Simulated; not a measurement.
C6H2MoO6⁺, that is Mo(C(OH)H)(CO)5 with one electron fewer. Charge 1, multiplicity 2. Geometry r2SCAN-D4/def2-SVP, that of the neutral singlet; atoms count from 1.

```xyz
15

Mo    0.284   -0.280    0.186
C    -1.111    0.830   -0.909
O    -1.530    2.052   -0.629
H    -1.607    0.451   -1.832
H    -2.182    2.377   -1.274
C     1.661   -1.411    1.243
O     2.426   -2.034    1.834
C    -0.687    0.233    1.921
O    -1.235    0.542    2.884
C     1.233   -0.743   -1.572
O     1.756   -1.002   -2.565
C     1.419    1.412    0.430
O     2.038    2.372    0.569
C    -0.899   -1.935   -0.067
O    -1.566   -2.862   -0.219
```

In the def2 sets Mo takes a core potential; there is no spin–orbit coupling.

(1) Estimate the Mulliken populations from the PBE0/def2-TZVP orbitals of the program.

(2) Where does the spin sit?

(3) And the Mayer bond orders between heavy atoms (over 0.3)?

Answers

(1) 
```csv
atom,charge (e),spin (α − β),d electrons
Mo1,0.25,1.02,4.64
C2,-0.12,-0.07,–
O3,-0.24,0.00,–
H4,0.18,0.02,–
H5,0.37,0.00,–
C6,0.10,-0.05,–
O7,0.02,0.08,–
C8,0.13,-0.03,–
O9,0.00,0.03,–
C10,0.10,-0.03,–
O11,0.00,0.03,–
C12,0.12,-0.04,–
O13,0.00,0.04,–
C14,0.09,-0.04,–
O15,0.00,0.04,–
```
Mulliken values depend strongly on the basis.

(2) Summed by element: Mo 1.02, C -0.26, O 0.22, H 0.02, of 1 unpaired in all. Largest on single atoms: Mo1 1.02, O7 0.08, C2 -0.07.

(3) Mo1–C2 1.01 (2.09 Å); Mo1–C6 0.83 (2.07 Å); Mo1–C8 0.90 (2.05 Å); Mo1–C10 0.91 (2.05 Å); Mo1–C12 0.89 (2.05 Å); Mo1–C14 0.90 (2.05 Å); C2–O3 1.39 (1.32 Å); C6–O7 2.40 (1.15 Å); C8–O9 2.39 (1.15 Å); C10–O11 2.38 (1.15 Å); C12–O13 2.39 (1.15 Å); C14–O15 2.38 (1.15 Å).
